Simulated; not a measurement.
C$_{5}$H$_{6}$F$_{2}$ (`FC1=CCC(F)C1`). Charge 0, multiplicity 1.

```xyz
13

F    -2.005   -1.701   -0.200
C    -0.964   -0.895   -0.008
C    -0.290   -0.748    1.122
C     0.833    0.222    0.915
C     0.536    0.849   -0.454
F    -0.079    2.080   -0.258
C    -0.454   -0.084   -1.149
H    -0.497   -1.268    2.046
H     1.808   -0.279    0.914
H     0.880    1.010    1.671
H     1.434    1.042   -1.044
H    -1.235    0.488   -1.655
H     0.033   -0.717   -1.899
```

What are the harmonic wavenumbers in cm⁻¹ at PBE0-D4/def2-TZVP (finite differences of forces, unscaled)? (An estimate is asked.)

The program gave: 91, 244, 373, 397, 454, 476, 622, 763, 820, 860, 908, 928, 967, 995, 1065, 1073, 1165, 1222, 1231, 1274, 1308, 1338, 1382, 1394, 1458, 1471, 1761, 3042, 3055, 3096, 3102, 3111, 3242.

Is this a minimum?

Yes, all 33 modes are real.

Give the ideal-gas thermochemistry at 298.15 K and 1 bar (rigid rotor, harmonic oscillator; point group C1, symmetry number 1).

Zero-point energy 267.3 kJ/mol; H(298) − E = 285.4 kJ/mol; entropy 326.4 J/(mol·K), of which translation 166.8, rotation 114.2, vibration 45.3; G(298) − E = 188.1 kJ/mol. Modes under 100 cm⁻¹ are hindered rotations or soft bends, so the harmonic entropy is rough.

Wall-clock times of runs on this molecule (13 atoms): PBE0-D4/def2-TZVP relaxation, 47 s; PBE0-D4/def2-TZVP vibrational analysis, 4 min. They ran on 4 threads of Arm Neoverse V2. The hosts were shared, so the times are rough. The program was a development build.
